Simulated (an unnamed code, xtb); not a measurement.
Relative energy of two isomers of H5OSi3

We compare I, `O1[SiH2][SiH][SiH2]1`, a doublet, with II, `O1[SiH][SiH2][SiH2]1`, a doublet. Both are isolated molecules in the gas phase, relaxed with PBE0-D3(BJ)/def2-SVP.

Energies in hartree; the thermal terms are from PBE0-D3(BJ)/def2-SVP harmonic frequencies (ideal gas, rigid rotor, one conformer each, 298.15 K, 1 atm) and include the zero-point energy:

|  | I | II |
| --- | --- | --- |
| E, CCSD(T)/def2-SVP | −944.773240 | −944.767181 |
| zero-point energy | 0.047508 | 0.046918 |
| H(298 K) − E | 0.054628 | 0.054118 |
| G(298 K) − E | 0.017105 | 0.016423 |

Task: Work out ΔE, ΔE₀, ΔH and ΔG for I → II in kcal/mol (1 Eh = 627.51 kcal/mol) and the equilibrium ratio [II]/[I].

Result: 1. ΔE = −944.767181 − (−944.773240) = +0.006059 Eh = +3.80 kcal/mol.
2. ΔE₀ = ΔE + ΔZPE = +0.006059 + (−0.000590) Eh = +3.43 kcal/mol.
3. ΔH = ΔE + (−0.000510) Eh = +3.48 kcal/mol.
4. ΔG = ΔE + (−0.000682) Eh = +3.37 kcal/mol, so ΔS = (ΔH − ΔG)/T = +1.5 J/(mol K).
5. kT = 0.9442 mEh, so K = [II]/[I] = exp(−ΔG/kT) = exp(−5.69) ≈ 0.0034.

Structure I is favoured at this temperature. An error of 1 kcal/mol in ΔG would change K by a factor of 5.4. r2SCAN-D4/def2-SVP found them nearly level. HF/STO-3G gave ΔE the other sign. Mirror images and further conformers aren't counted.

As drawn, both hold the same kinds of bond in the same numbers.

Other levels gave ΔE = +6.9 (GFN2-xTB); −3.2 (HF/STO-3G, GFN2-xTB geometries); +0.5 (r2SCAN-D4/def2-SVP, GFN2-xTB geometries); +2.9 (PBE0-D3(BJ)/def2-SVP); +4.8 (HF/def2-SVP); +3.9 (MP2/def2-SVP) kcal/mol. Open shells are spin-unrestricted. The correlated steps freeze 16 core orbitals. Programs: unnamed code, xtb 6.7.1.

Wall times with 9 atoms in the input: unnamed code (12 runs), 0.14 to 60 s each. They ran on 2 threads of Intel Xeon 6975P-C (Granite Rapids). The hosts were shared with other jobs. The unnamed code was a development build.
